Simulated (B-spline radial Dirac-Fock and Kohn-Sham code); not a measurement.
# Scattering functions of Np⁷⁵⁺

System: the Np⁷⁵⁺ ion, configuration [Ne] 3s2 3p6.

These are calculated numbers from an atomic code on a B-spline grid; the model is configuration-average Dirac-Fock orbitals. f₀ is the Fourier transform of the spherical electron density, S the Waller-Hartree incoherent function, and s = sin θ/λ.

```
s (Å⁻¹)      f₀       S
      0  18.000   0.000
   0.08  17.990   0.011
   0.09  17.988   0.014
   0.12  17.978   0.024
   0.15  17.966   0.038
   0.18  17.951   0.055
   0.23  17.921   0.089
   0.28  17.883   0.132
   0.36  17.807   0.216
   0.44  17.713   0.321
   0.55  17.555   0.496
   0.69  17.308   0.765
   0.86  16.943   1.156
   1.08  16.379   1.743
   1.34  15.602   2.520
   1.68  14.464   3.600
   2.09  13.011   4.896
   2.61  11.222   6.410
   3.26   9.307   8.022
   4.06   7.601   9.595
   5.07   6.289  11.061
   6.33   5.298  12.382
    7.9   4.290  13.643
```

f₀ starts at the number of electrons, 18, and has fallen to half at s ≈ 3.40 Å⁻¹. The sum of ⟨r²⟩ over the electrons is 0.2036 bohr².
